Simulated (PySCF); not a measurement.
Gas-phase equilibrium of 1 mol NF3, 1.8 mol H2O at 800 K and 0.00100 bar, among 26 species (NH, O2, F2, N2, O, NO, F, HO2, HOF, H2O, H, FO, H2O2, O3, HF, H2, N2H2, NH2OH, N, N2O, NH3, F2O, NO2, NF3, NH2, OH). Only gases are allowed; each row takes one source of thermochemistry for all species, and Cantera finds the minimum.

Computed with PySCF and rigid-rotor harmonic-oscillator thermochemistry at 1 bar. Table values come from the NASA 1993 polynomials. † marks an energy on the PBE0/def2-TZVP geometry and frequencies; other levels use their own. MP2 and CCSD(T) freeze the core. 6-31G* has spherical d functions here. Open shells (unrestricted) among the columns below: O2 (multiplicity 3), O (multiplicity 3, electronic degeneracy 9), OH (multiplicity 2, electronic degeneracy 4); the rest are closed-shell singlets. Spin-orbit splitting is ignored; it lowers the true energy and changes the entropy of O, OH. B3LYP is the form with VWN-RPA correlation. MP2 isn't extrapolated to the basis-set limit. CCSD(T) isn't extrapolated to the basis-set limit. The harmonic model lacks anharmonicity and excited electronic states, which grow with temperature; levels with a mode under 35 cm⁻¹ are left out. The table's entry may be an old estimate for OH (not checked at source).

Molecules larger than those listed are left out. Also missing: (HF)n, which can matter at low temperature or high pressure. Table species left out: FO2, HNO, HNO2, HNO3, H2F2, H3F3, H4F4, NF, NF2, NO3, N2H4.

Mole fractions:

```csv
thermochemistry,x HF,x O,x O2,x N2,x H2O,x OH
table,0.66,1.0e-12,0.16,0.11,0.066,3.7e-9
B3LYP/6-31G*,0.66,<1e-12,0.16,0.11,0.066,1.1e-8
B3LYP/def2-TZVP†,0.66,<1e-12,0.16,0.11,0.066,1.2e-8
CCSD(T)/def2-TZVPP†,0.66,1.1e-11,0.16,0.11,0.066,1.3e-8
HF/6-31G*,0.57,0.28,0.0019,0.095,0.056,0.0022
MP2/def2-SVP†,0.66,1.5e-12,0.16,0.11,0.066,1.7e-9
PBE0/def2-QZVP†,0.66,<1e-12,0.16,0.11,0.066,7.2e-9
```
The most sensitive of these is O: it spans a factor of 10^11.4 over these rows; at this temperature one factor of ten is RT ln 10 = 15 kJ/mol.
